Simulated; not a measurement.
Reactions of `C#C[O][AlH][CH3]`.

Calculated with an electronic-structure code (gas phase, PBE0-D4/def2-TZVP geometries, no zero-point term in ΔE). CCSD(T)/CBS is the MP2 limit (def2-TZVPP, def2-QZVPP) plus CCSD(T) − MP2 in def2-TZVPP, frozen cores. This one scheme is used for every species, atoms too. DFT in def2-TZVPP. B3LYP here is the variant with VWN-RPA as its local correlation; programs differ in this. No spin–orbit coupling; open shells (•) take unrestricted orbitals. Spin–orbit coupling would lower the free atoms: a little for Al, C, O. Bonds to Se are less sure, by a few kJ/mol each and by 10 to 20 or more in all where they break to atoms, as the def2 sets lack core-valence functions. Scalar relativity is left out up to krypton. Each species was taken in one conformer, which may not be the lowest.

```json
{"reaction": "`C#C[O][AlH][CH3]` + `[NH2][AlH2]` → `[CH3][AlH][NH][AlH2]` + `C#CO`", "CCSD/CBS(def2) (kJ/mol)": "65", "B3LYP-D4 (kJ/mol)": "68", "r2SCAN-D4 (kJ/mol)": "66", "MP2/CBS(def2) (kJ/mol)": "65", "CCSD(T)/CBS(def2) (kJ/mol)": "63"}
{"reaction": "`C#C[O][AlH][CH3]` + SiH₄ → `[CH3][AlH][SiH3]` + `C#CO`", "CCSD/CBS(def2) (kJ/mol)": "163", "B3LYP-D4 (kJ/mol)": "166", "r2SCAN-D4 (kJ/mol)": "161", "MP2/CBS(def2) (kJ/mol)": "173", "CCSD(T)/CBS(def2) (kJ/mol)": "162"}
{"reaction": "`C#C[O][AlH][CH3]` + HCl → `[CH3][AlH][Cl]` + `C#CO`", "CCSD/CBS(def2) (kJ/mol)": "-10", "B3LYP-D4 (kJ/mol)": "-5", "r2SCAN-D4 (kJ/mol)": "-10", "MP2/CBS(def2) (kJ/mol)": "-10", "CCSD(T)/CBS(def2) (kJ/mol)": "-10"}
{"reaction": "`C#C[O][AlH][CH3]` + `[SiH3]S` → `[CH3][AlH][S][SiH3]` + `C#CO`", "CCSD/CBS(def2) (kJ/mol)": "35", "B3LYP-D4 (kJ/mol)": "39", "r2SCAN-D4 (kJ/mol)": "33", "MP2/CBS(def2) (kJ/mol)": "31", "CCSD(T)/CBS(def2) (kJ/mol)": "32"}
{"reaction": "`C#C[O][AlH][CH3]` → Al• + 3 C• + 5 H• + O•", "CCSD/CBS(def2) (kJ/mol)": "3878", "B3LYP-D4 (kJ/mol)": "3947", "r2SCAN-D4 (kJ/mol)": "3965", "MP2/CBS(def2) (kJ/mol)": "4045", "CCSD(T)/CBS(def2) (kJ/mol)": "3945"}
{"reaction": "`C#C[O][AlH][CH3]` + `[SiH3]S` → `[CH3][AlH][SiH2]S` + `C#CO`", "CCSD/CBS(def2) (kJ/mol)": "161", "B3LYP-D4 (kJ/mol)": "163", "r2SCAN-D4 (kJ/mol)": "160", "MP2/CBS(def2) (kJ/mol)": "170", "CCSD(T)/CBS(def2) (kJ/mol)": "159"}
{"reaction": "`C#C[O][AlH][CH3]` + `C[SiH2]N` → `[CH3][AlH][NH][SiH2]C` + `C#CO`", "CCSD/CBS(def2) (kJ/mol)": "54", "B3LYP-D4 (kJ/mol)": "56", "r2SCAN-D4 (kJ/mol)": "55", "MP2/CBS(def2) (kJ/mol)": "55", "CCSD(T)/CBS(def2) (kJ/mol)": "52"}
{"reaction": "`C#C[O][AlH][CH3]` + ethanol → `C#COCC` + `[CH3][AlH][OH]`", "CCSD/CBS(def2) (kJ/mol)": "1", "B3LYP-D4 (kJ/mol)": "2", "r2SCAN-D4 (kJ/mol)": "1", "MP2/CBS(def2) (kJ/mol)": "-3", "CCSD(T)/CBS(def2) (kJ/mol)": "0"}
{"reaction": "`C#C[O][AlH][CH3]` + `FB[SeH]` → `C#C[Se]BF` + `[CH3][AlH][OH]`", "CCSD/CBS(def2) (kJ/mol)": "-37", "B3LYP-D4 (kJ/mol)": "-25", "r2SCAN-D4 (kJ/mol)": "-25", "MP2/CBS(def2) (kJ/mol)": "-48", "CCSD(T)/CBS(def2) (kJ/mol)": "-39"}
```

Largest T1 diagnostic: 0.018, for Al•.

Wall times of runs on species here (2 to 15 atoms): PBE0-D4/def2-TZVPP single point (18 runs), 0.2 to 4.8 s each; r2SCAN-D4/def2-TZVPP single point (18 runs), 0.6 to 8.5 s each; PBE0-D4/def2-TZVP relaxation (18 runs), 0.65 to 85 s each; MP2/def2-QZVPP single point (14 runs), 5.5 to 35 s each; CCSD(T)/def2-TZVPP single point (18 runs), 0.25 s to 9.4 min each; PBE0-D4/def2-TZVP vibrational analysis (15 runs), 1.5 s to 3.7 min each. They ran on 2 to 4 threads of various Arm Neoverse and Intel Xeon processors (where recorded). Some hosts were shared with other jobs. The program was a development build.
